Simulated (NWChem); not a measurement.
```tsv
	SMILES	formula	geometry optimised at
A	[OH][ZrH3]	ZrH4O	PBE0/def2-SVP
B	[Si](I)(I)(I)I	SiI4	PBE-D3(BJ)/def2-SVP
C	[OH][Nb]([F])([F])([F])[F]	NbHOF4	PBE-D3(BJ)/def2-SVP
D	[CH3][Zr]([CH3])([NH2])[NH2]	C2H10N2Zr	PBE-D3(BJ)/def2-SVP
```

**Question.** Rank by dipole moment, lowest first, as NWChem gives it at PBE/def2-SVP; def2 core potentials past Kr. Flexible species stand in one conformer each, which need not be the lowest.

**Answer.** B (0.00 D), D (1.64 D), A (2.19 D), C (3.47 D)
